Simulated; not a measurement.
Mo2+, 40 electrons, occupied as [Kr] 4d4.

All-electron calculation, non-relativistic Kohn-Sham, Wu-Cohen GGA, spin-polarised, spherical densities, point nucleus; open shells are filled with parallel spins first (spin-orbit coupling, left out, can overturn this in heavy ions); relativity is left out, which matters for an element this heavy. Program: a radial shooting solver on a logarithmic mesh with Libxc functionals.

Energy parts (hartree):
total: -3975.66756
kinetic: 3973.83280
electron-nucleus: -9441.29496
Hartree: 1612.03965
exchange-correlation: -120.24505

Orbitals (lengths in bohr, moments of r in powers of bohr; r(max) is where P^2 peaks; r(90%) holds 90 % of the orbital's charge):
orbital  occ.  eigenvalue (hartree)   r(max)  r(90%)      <r^4>   <1/r>
1s down     1             -710.7473  0.02402  0.0646  7.888e-06   41.48
1s up       1             -710.7469  0.02402  0.0646  7.888e-06   41.48
2s up       1             -99.27519   0.1342   0.244   0.001499   9.347
2s down     1             -99.25734   0.1342   0.244   0.001498   9.348
2p up       3             -91.51354   0.1056   0.221   0.001005   9.344
2p down     3             -91.50042   0.1055   0.221   0.001005   9.344
3s up       1             -17.38747   0.3947   0.651    0.07658   3.240
3s down     1             -17.37759   0.3947   0.651    0.07645   3.239
3p up       3             -14.40395   0.3820   0.658    0.07953   3.148
3p down     3             -14.39277   0.3820   0.658    0.07932   3.148
3d up       5              -8.93070   0.3223   0.662    0.08265   2.969
3d down     5              -8.91415   0.3225   0.662    0.08218   2.969
4s up       1              -2.94394    1.015    1.65      3.208   1.194
4s down     1              -2.84842    1.009    1.64      3.133   1.204
4p up       3              -2.09561    1.082    1.84      4.897   1.079
4p down     3              -1.99266    1.074    1.83      4.795   1.089
4d up       4              -0.81710    1.340    2.65      21.26  0.7795
4d down     0              -0.70487    1.328    2.71      23.26  0.7784

The highest occupied level is 4d up at -22.234 eV. Virial ratio -V/T = 2.00046.

Run time: the calculation behind this needed 0.16 s of wall time on one thread (processor not recorded).
